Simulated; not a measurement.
Results of a calculation; reference values are marked as such.
All-electron atom: the copper ion Cu2+ in [Ar] 3d9 (the NIST ground configuration). Code: a radial shooting solver on a logarithmic mesh with Libxc functionals. Model: non-relativistic Kohn-Sham, exchange-only B88, spin-polarised, spherical densities, point nucleus; open shells are filled with parallel spins first.

Normalised radial functions P(r) = r R(r), r in bohr:

```
   r/bohr * 3p down, o 3d down (the largest magnitude, 1.22, reaches the edge; | marks zero, & curves that meet)
 0.002588                             &
 0.003369                             &
 0.004423                             &
 0.005759                             &
 0.007499                             &
 0.009764                             &
  0.01282                             o*
  0.01669                             o*
  0.02173                             o *
  0.02852                             o  *
  0.03714                             o    *
  0.04836                             o      *
  0.06348                             |o        *
  0.08266                             | o         *
   0.1076                             |  o          *
   0.1402                             |    o        *
    0.184                             |       o  *
   0.2395                             |  *        o
   0.3119                      *      |               o
   0.4094          *                  |                   o
   0.5331   *                         |                     o
   0.6942  *                          |                     o
   0.9112        *                    |                  o
    1.186                *            |              o
    1.545                       *     |          o
    2.012                           * |      o
    2.641                            *|  o
    3.438                             *o
    4.477                             &
    5.877                             &
    7.652                             &
```

3p down: eigenvalue -94.720 eV, 1 radial node at r = 0.262 bohr, <r> = 0.750 bohr, 90 % of the charge inside 1.16 bohr. 3d down: eigenvalue -28.133 eV, 0 radial nodes, <r> = 0.928 bohr, 90 % of the charge inside 1.62 bohr.

Time and hardware: the run behind this took 0.14 s (wall time) on one thread of Arm Neoverse V2. The host was shared with other jobs, which can slow a run.
